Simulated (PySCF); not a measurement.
Constitutional and geometric isomers with formula C3H6S. All species are isolated molecules in the gas phase. One relaxed conformer stands for each flexible species; it need not be the lowest. Strings in code marks are SMILES.

The brightest of the four lowest singlets (TDA) from two functionals at the same geometries (PBE0-D3(BJ)/def2-TZVP), both in PySCF: PBE-D3(BJ)/def2-TZVP and PBE0-D3(BJ)/def2-TZVP. Excitations are Tamm–Dancoff values on a coarser integration grid. The basis has no diffuse functions, so Rydberg states are missing or too high.

```json
[
 {"species": "`CC(C)=S`", "PBE-D3(BJ)/def2-TZVP (eV)": "6.16", "PBE0-D3(BJ)/def2-TZVP (eV)": "6.34"},
 {"species": "`C(=C\\C)/S` (C–C–S–H torsion 0°)", "PBE-D3(BJ)/def2-TZVP (eV)": "5.81", "PBE0-D3(BJ)/def2-TZVP (eV)": "6.18"},
 {"species": "`C/C=C\\S` (C–C–S–H torsion 0°)", "PBE-D3(BJ)/def2-TZVP (eV)": "5.96", "PBE0-D3(BJ)/def2-TZVP (eV)": "6.30"},
 {"species": "`C=C(C)S` (C–C–S–H torsion 0°)", "PBE-D3(BJ)/def2-TZVP (eV)": "5.73", "PBE0-D3(BJ)/def2-TZVP (eV)": "6.18"}
]
```

Over these rows, drawn at random from the members with no instability flagged (it was tested for open shells, ions and some series alone), PBE minus PBE0-D3(BJ): mean -0.33 eV, from -0.45 eV to -0.17 eV.
